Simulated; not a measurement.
The numbers below are computed, except where a source is named.
Neutral dubnium, 105 electrons, occupied as [Rn] 5f14 6d3 7s2.

Code: a radial shooting solver on a logarithmic mesh with Libxc functionals. Model: Dirac Kohn-Sham, BLYP, spin-unpolarised, spherical densities, finite nucleus; open shells fill j = l - 1/2 first; Fermi nuclear charge, rms radius 5.96 fm (estimated from 0.836 A^(1/3) + 0.57 fm).

Energy parts (Ry):
total: -79441.6669
kinetic: 106254.2497
electron-nucleus: -213418.1478
Hartree: 28959.8078
exchange-correlation: -1237.5766

Orbitals (lengths in bohr, moments of r in powers of bohr; r(90%) holds 90 % of the orbital's charge):
| orbital | occ. | eigenvalue (Ry) | <1/r> | r(90%) | <r^2> | <r^4> | small-component weight |
|---|---|---|---|---|---|---|---|
| 1s1/2 | 2 | -11839.59 | 159.1 | 0.0208 | 0.0001759 | 9.345e-08 | 1.75e-01 |
| 2s1/2 | 2 | -2332.650 | 41.68 | 0.0729 | 0.002528 | 0.00001173 | 4.24e-02 |
| 2p1/2 | 2 | -2265.089 | 41.91 | 0.0621 | 0.001673 | 6.342e-06 | 4.28e-02 |
| 2p3/2 | 4 | -1708.477 | 26.61 | 0.0783 | 0.002824 | 0.00001575 | 3.39e-02 |
| 3s1/2 | 2 | -612.7444 | 14.85 | 0.177 | 0.01652 | 0.0004182 | 1.48e-02 |
| 3p1/2 | 2 | -580.5386 | 14.82 | 0.169 | 0.01457 | 0.0003432 | 1.49e-02 |
| 3p3/2 | 4 | -447.9673 | 10.75 | 0.199 | 0.02056 | 0.0006624 | 1.22e-02 |
| 3d3/2 | 4 | -397.4318 | 10.65 | 0.177 | 0.01516 | 0.0004047 | 1.21e-02 |
| 3d5/2 | 6 | -373.0309 | 9.961 | 0.185 | 0.01671 | 0.0004821 | 1.15e-02 |
| 4s1/2 | 2 | -167.8695 | 6.358 | 0.368 | 0.07478 | 0.007999 | 5.65e-03 |
| 4p1/2 | 2 | -152.5206 | 6.263 | 0.367 | 0.07317 | 0.007838 | 5.57e-03 |
| 4p3/2 | 4 | -115.7555 | 4.872 | 0.424 | 0.09803 | 0.01391 | 4.54e-03 |
| 4d3/2 | 4 | -91.67964 | 4.703 | 0.423 | 0.09432 | 0.01356 | 4.32e-03 |
| 4d5/2 | 6 | -85.36523 | 4.459 | 0.438 | 0.1017 | 0.01568 | 4.09e-03 |
| 4f5/2 | 6 | -53.65379 | 4.233 | 0.425 | 0.08960 | 0.01373 | 3.74e-03 |
| 4f7/2 | 8 | -51.85053 | 4.141 | 0.433 | 0.09291 | 0.01470 | 3.65e-03 |
| 5s1/2 | 2 | -40.13675 | 2.912 | 0.727 | 0.2982 | 0.1239 | 2.04e-03 |
| 5p1/2 | 2 | -33.56501 | 2.804 | 0.750 | 0.3138 | 0.1394 | 1.94e-03 |
| 5p3/2 | 4 | -23.61614 | 2.264 | 0.868 | 0.4204 | 0.2508 | 1.53e-03 |
| 5d3/2 | 4 | -14.02138 | 2.049 | 0.955 | 0.4942 | 0.3636 | 1.30e-03 |
| 5d5/2 | 6 | -12.57203 | 1.948 | 0.996 | 0.5360 | 0.4290 | 1.21e-03 |
| 6s1/2 | 2 | -6.03251 | 1.227 | 1.58 | 1.388 | 2.765 | 5.21e-04 |
| 6p1/2 | 2 | -3.94778 | 1.105 | 1.76 | 1.681 | 4.200 | 4.30e-04 |
| 6p3/2 | 4 | -2.29238 | 0.8667 | 2.17 | 2.529 | 9.761 | 2.85e-04 |
| 5f5/2 | 6 | -1.74892 | 1.484 | 1.39 | 0.9475 | 1.743 | 7.45e-04 |
| 5f7/2 | 8 | -1.50427 | 1.439 | 1.43 | 1.010 | 2.024 | 7.08e-04 |
| 7s1/2 | 2 | -0.44019 | 0.3986 | 4.70 | 11.48 | 212.0 | 5.84e-05 |
| 6d3/2 | 3 | -0.22726 | 0.5332 | 3.99 | 7.494 | 122.2 | 1.05e-04 |
| 6d5/2 | 0 | -0.14921 | 0.4771 | 4.58 | 9.684 | 218.2 | 8.32e-05 |

The highest occupied level is 6d3/2 at -3.092 eV. Summed over all electrons, <r^2> = 86.84 bohr^2, which gives a Langevin (diamagnetic) susceptibility term of -68.8 x 10^-6 cm^3/mol. For comparison, the ionisation energy in NIST's Atomic Spectra Database is 6.8 eV (theoretical). In exact Kohn-Sham theory the highest level is minus the ionisation energy, but local and semilocal functionals leave it too shallow, through self-interaction and a potential that decays too fast; potentials with the right tail come closer.

Beside tabulated values, note that spin-unpolarised runs miss the spin-polarisation part of the exchange energy of open shells.

Cost: the calculation behind this took 0.2 s of wall time on one thread (processor not recorded).
